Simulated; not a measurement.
Ideal-gas functions of AlFH₂OSe (`[OH][Al]([F])[SeH]`) at 600 K and 1 bar, from a frequency run at PBE0-D4/def2-TZVP.

Molar mass 142.96 g/mol, point group Cs (symmetry number 1), electronic degeneracy 1, moments of inertia 78.18, 284.05, 362.231 u Å². Harmonic wavenumbers (cm⁻¹, unscaled): 140, 200, 203, 244, 308, 381, 564, 611, 802, 951, 2444, 3976.

Use S(trans) = R[1.5 ln M + 2.5 ln T − 1.1517]; rotational temperatures θ = 24.2544 K / I; S(rot) = R[ln(√π/σ · √(T³/θAθBθC)) + 1.5]; for each mode x = 1.438777 ν̃/T, S = R[x/(eˣ − 1) − ln(1 − e⁻ˣ)] and H = RT x/(eˣ − 1); 1 cm⁻¹ = 0.0119627 kJ/mol; R = 8.31446 J/(mol·K).

**Question.** By hand: the entropy, in J/(mol·K).

**Answer.** Translation 185.3. Rotation: θ = 0.3102, 0.0854, 0.067 K, giving 123.3. Vibration, mode by mode: 17.43, 14.50, 14.38, 12.89, 11.02, 9.35, 6.41, 5.84, 4.05, 3.06, 0.16, 0.01, in all 99.1. Electronic 0.0. Sum 407.7 J/(mol·K).

**Question.** By hand: H − E and G − E in kJ/mol, counted from the electronic energy.

**Answer.** Zero-point energy ½ × 10824 × 0.0119627 = 64.7; thermal vibration 29.6; translation, rotation and pV give 4 RT = 20.0. H − E = 114.3 kJ/mol, and G − E = 114.3 − 600 × 407.7/1000 = -130.3 kJ/mol.

Vibration gives 24 % of the entropy, 17.4 J/(mol·K) of it from the mode under 150 cm⁻¹: soft modes count most, and the harmonic formula is weakest for them. The sum counts one conformer and one mirror image; others add a mixing term.

Wall times of runs on this molecule (6 atoms): PBE0-D4/def2-TZVP relaxation, 53 s; PBE0-D4/def2-TZVP vibrational analysis, 2.8 min. They ran on 2 threads of Arm Neoverse N1. The hosts were shared, so the times are rough. The program was a development build.
